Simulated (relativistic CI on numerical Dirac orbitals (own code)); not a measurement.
**Inner-shell lines of Fl XCVIII**

Method of calculation: Dirac-Coulomb-Breit CI, orbitals from a KLI potential per configuration, model QED, valence Slater integrals scaled by 0.9 (own radial code, finite nucleus).

Configurations in the expansion (outside the closed core 1s2 2p6): 2s2.3s2.3p5, 2s.3s2.3p6, 2s.3s2.3p5.4p, 2s2.3s.3p6, 2s.3s.3p6.4p. Levels of other configurations are missing.

The table holds the strongest lines. The upper levels have an inner-shell vacancy. Auger decay, open to those above the ionisation limit, is not computed, and radiative decays to configurations outside the model are missing too. Absolute energies can be off by a few tenths of a per cent, and at this charge the scaling can make term splittings too narrow, so close lines can change order. LS names give the leading component, which can be well under half, for lower levels too. Brackets number the levels in order of energy.

| E (eV) | Upper | Lower | A (s⁻¹) | gA (s⁻¹) |
| --- | --- | --- | --- | --- |
| 31629.5 | 2s.3s2.3p6 2S_1/2 [4] | 2s2.3s2.3p5 2P°_1/2 [2] | 5.68e+15 | 1.14e+16 |
| 34900.2 | 2s.3s2.3p6 2S_1/2 [4] | 2s2.3s2.3p5 2P°_3/2 [1] | 2.38e+15 | 4.77e+15 |
| 37767.0 | 2s.3s2.3p5.4p 4P_3/2 [6] | 2s2.3s2.3p5 2P°_1/2 [2] | 7.14e+08 | 2.86e+09 |
| 37779.6 | 2s.3s2.3p5.4p 2P_1/2 [7] | 2s2.3s2.3p5 2P°_1/2 [2] | 6.64e+09 | 1.33e+10 |
| 39059.4 | 2s.3s2.3p5.4p 2P_3/2 [10] | 2s2.3s2.3p5 2P°_1/2 [2] | 3.10e+09 | 1.24e+10 |
| 39066.9 | 2s.3s2.3p5.4p 2P_1/2 [12] | 2s2.3s2.3p5 2P°_1/2 [2] | 5.63e+10 | 1.13e+11 |
| 39108.9 | 2s.3s2.3p5.4p 2S_1/2 [15] | 2s2.3s2.3p5 2P°_1/2 [2] | 1.05e+11 | 2.09e+11 |
| 41036.1 | 2s.3s.3p6.4p 4P°_3/2 [19] | 2s2.3s.3p6 2S_1/2 [3] | 1.27e+15 | 5.06e+15 |
| 41037.6 | 2s.3s.3p6.4p 4P°_1/2 [20] | 2s2.3s.3p6 2S_1/2 [3] | 3.46e+14 | 6.92e+14 |
| 41037.7 | 2s.3s2.3p5.4p 2D_5/2 [5] | 2s2.3s2.3p5 2P°_3/2 [1] | 1.32e+15 | 7.91e+15 |
| 41037.8 | 2s.3s2.3p5.4p 4P_3/2 [6] | 2s2.3s2.3p5 2P°_3/2 [1] | 6.65e+14 | 2.66e+15 |
| 41050.3 | 2s.3s2.3p5.4p 2P_1/2 [7] | 2s2.3s2.3p5 2P°_3/2 [1] | 1.34e+15 | 2.68e+15 |
| 41053.5 | 2s.3s2.3p5.4p 2D_3/2 [8] | 2s2.3s2.3p5 2P°_3/2 [1] | 6.56e+14 | 2.62e+15 |
| 41088.7 | 2s.3s2.3p5.4p 2D_3/2 [16] | 2s2.3s2.3p5 2P°_1/2 [2] | 1.33e+15 | 5.30e+15 |
| 41097.3 | 2s.3s2.3p5.4p 4D_1/2 [17] | 2s2.3s2.3p5 2P°_1/2 [2] | 2.52e+14 | 5.04e+14 |
| 41114.8 | 2s.3s.3p6.4p 2P°_1/2 [21] | 2s2.3s.3p6 2S_1/2 [3] | 1.01e+15 | 2.03e+15 |
| 41128.3 | 2s.3s2.3p5.4p 4P_1/2 [18] | 2s2.3s2.3p5 2P°_1/2 [2] | 1.15e+15 | 2.30e+15 |
| 42330.2 | 2s.3s2.3p5.4p 2P_3/2 [10] | 2s2.3s2.3p5 2P°_3/2 [1] | 3.70e+14 | 1.48e+15 |
| 42336.6 | 2s.3s.3p6.4p 2P°_3/2 [27] | 2s2.3s.3p6 2S_1/2 [3] | 5.21e+14 | 2.08e+15 |
| 42336.6 | 2s.3s2.3p5.4p 4P_5/2 [11] | 2s2.3s2.3p5 2P°_3/2 [1] | 4.69e+14 | 2.82e+15 |
| 42337.6 | 2s.3s2.3p5.4p 2P_1/2 [12] | 2s2.3s2.3p5 2P°_3/2 [1] | 5.88e+14 | 1.18e+15 |
| 42341.2 | 2s.3s.3p6.4p 2P°_1/2 [28] | 2s2.3s.3p6 2S_1/2 [3] | 7.97e+14 | 1.59e+15 |
| 42344.4 | 2s.3s2.3p5.4p 2D_5/2 [13] | 2s2.3s2.3p5 2P°_3/2 [1] | 3.37e+14 | 2.02e+15 |
| 42351.2 | 2s.3s2.3p5.4p 2P_3/2 [14] | 2s2.3s2.3p5 2P°_3/2 [1] | 4.44e+14 | 1.78e+15 |
| 42379.7 | 2s.3s2.3p5.4p 2S_1/2 [15] | 2s2.3s2.3p5 2P°_3/2 [1] | 2.36e+14 | 4.73e+14 |
| 42388.1 | 2s.3s2.3p5.4p 4P_3/2 [23] | 2s2.3s2.3p5 2P°_1/2 [2] | 2.49e+14 | 9.98e+14 |
| 42390.2 | 2s.3s2.3p5.4p 2P_1/2 [24] | 2s2.3s2.3p5 2P°_1/2 [2] | 8.13e+14 | 1.63e+15 |
| 42397.8 | 2s.3s2.3p5.4p 2D_3/2 [25] | 2s2.3s2.3p5 2P°_1/2 [2] | 5.62e+14 | 2.25e+15 |
| 42411.7 | 2s.3s.3p6.4p 2P°_3/2 [29] | 2s2.3s.3p6 2S_1/2 [3] | 2.89e+14 | 1.16e+15 |
| 44359.4 | 2s.3s2.3p5.4p 2D_3/2 [16] | 2s2.3s2.3p5 2P°_3/2 [1] | 3.34e+09 | 1.33e+10 |
| 44368.1 | 2s.3s2.3p5.4p 4D_1/2 [17] | 2s2.3s2.3p5 2P°_3/2 [1] | 8.88e+09 | 1.78e+10 |
| 44399.0 | 2s.3s2.3p5.4p 4P_1/2 [18] | 2s2.3s2.3p5 2P°_3/2 [1] | 1.14e+12 | 2.28e+12 |
| 45658.9 | 2s.3s2.3p5.4p 4P_3/2 [23] | 2s2.3s2.3p5 2P°_3/2 [1] | 1.12e+09 | 4.47e+09 |
| 45661.0 | 2s.3s2.3p5.4p 2P_1/2 [24] | 2s2.3s2.3p5 2P°_3/2 [1] | 5.72e+09 | 1.14e+10 |
| 45668.6 | 2s.3s2.3p5.4p 2D_3/2 [25] | 2s2.3s2.3p5 2P°_3/2 [1] | 1.00e+09 | 4.01e+09 |

Timing: the calculation behind this took 0.29 s of wall time on one thread (processor not recorded).
